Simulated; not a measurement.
Results of a calculation; reference values are marked as such.
Pt70+, 8 electrons, occupied as [He] 2s1.5 2p4.5 (fractional occupations, a model configuration).

Code: a radial shooting solver on a logarithmic mesh with Libxc functionals. Model: Dirac Kohn-Sham, BP86, spin-unpolarised, spherical densities, point nucleus; open shells are shared between the two j in proportion to 2j + 1.

Energy parts (eV):
part                      energy
total                 -301530.54
kinetic                359118.91
electron-nucleus      -673666.99
Hartree                 16346.55
exchange-correlation    -3329.01

Orbitals (lengths in bohr, moments of r in powers of bohr; r(max) is where P^2 peaks):
orbital,occ.,eigenvalue (eV),r(max),<1/r>
1s1/2,2,-85650.09,0.01060,94.17
2s1/2,1.5,-20358.94,0.06054,23.70
2p1/2,1.5,-19956.67,0.04448,23.58
2p3/2,3,-18116.99,0.05149,19.38

The highest occupied level is 2p3/2 at -18117.0 eV. The density falls to 0.001 e/bohr^3 at r = 0.29 bohr.

Cost: the run behind this took 0.03 s (wall time) on one thread (processor not recorded).
